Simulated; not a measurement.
Values are calculated unless marked as measured or tabulated.
The plutonium ion Pu+, configuration [Rn] 5f6 7s1.

Code: a radial shooting solver on a logarithmic mesh with Libxc functionals. Model: scalar-relativistic Kohn-Sham, BLYP, spin-polarised, spherical densities, point nucleus; open shells are filled with parallel spins first (spin-orbit coupling, left out, can overturn this in heavy ions).

Energy parts (hartree):
part                       energy
total                 -29572.2946
kinetic                35166.9560
electron-nucleus      -75201.9268
Hartree                10954.8710
exchange-correlation    -492.1948

Orbitals (lengths in bohr, moments of r in powers of bohr; <r^-3> diverges for s and p1/2):
orbital  occ.  eigenvalue (hartree)      <r>       <r^4>   <1/r>  <r^-3>
1s up       1             -4499.068  0.01320   1.737e-07   128.1       -
1s down     1             -4499.068  0.01320   1.737e-07   128.1       -
2s up       1             -848.2717  0.05541  0.00002355   30.17       -
2s down     1             -848.2710  0.05541  0.00002355   30.17       -
2p up       3             -698.6700  0.05199  0.00002199   24.83   52140
2p down     3             -698.6694  0.05199  0.00002199   24.83   52140
3s up       1             -215.7566   0.1431   0.0008300   11.09       -
3s down     1             -215.7357   0.1430   0.0008299   11.09       -
3p up       3             -174.4807   0.1479    0.001009   9.597   12750
3p down     3             -174.4588   0.1479    0.001009   9.598   12760
3d up       5             -140.0214   0.1347   0.0007812   8.882    1388
3d down     5             -140.0044   0.1347   0.0007811   8.883    1388
4s up       1             -55.76295   0.3091     0.01659   4.846       -
4s down     1             -55.74893   0.3091     0.01659   4.845       -
4p up       3             -42.30206   0.3341     0.02335   4.233    3392
4p down     3             -42.29033   0.3341     0.02335   4.233    3391
4d up       5             -29.22076   0.3462     0.02917   3.824   337.9
4d down     5             -29.20789   0.3462     0.02913   3.824   337.8
4f up       7             -15.50513   0.3405     0.03248   3.483   76.22
4f down     7             -15.48479   0.3404     0.03236   3.483   76.22
5s up       1             -12.62541   0.6395      0.2924   2.198       -
5s down     1             -12.55718   0.6381      0.2896   2.205       -
5p up       3              -8.43033   0.7220      0.4879   1.887   819.5
5p down     3              -8.34022   0.7199      0.4825   1.894   827.0
5d up       5              -4.14037   0.8450      0.9940   1.568   66.80
5d down     5              -4.02914   0.8423      0.9855   1.575   67.59
5f up       6              -0.32539    1.396       15.25  0.9742   6.492
5f down     0              -0.21572    1.488       25.35  0.9402   6.137
6s up       1              -2.05924    1.412       7.167  0.9349       -
6s down     1              -1.94635    1.424       7.461  0.9258       -
6p up       3              -1.07113    1.767       18.78  0.7312   127.1
6p down     3              -0.98399    1.797       20.36  0.7170   120.5
7s up       1              -0.34053    3.711       351.1  0.3358       -
7s down     0              -0.30682    3.819       398.5  0.3261       -

The highest occupied level is 5f up at -8.854 eV. Summed over all electrons, <r^2> = 73.40 bohr^2, which gives a Langevin (diamagnetic) susceptibility term of -58.1 x 10^-6 cm^3/mol. For comparison, the ionisation energy in NIST's Atomic Spectra Database is 11.5 eV (semi-empirical). In exact Kohn-Sham theory the highest level is minus the ionisation energy, but local and semilocal functionals leave it too shallow, through self-interaction and a potential that decays too fast; potentials with the right tail come closer. The density falls to 0.001 e/bohr^3 at r = 4.55 bohr. Spin moment in Bohr magnetons: 7.

Run time: the calculation behind this needed 0.49 s of wall time on one thread (processor not recorded).
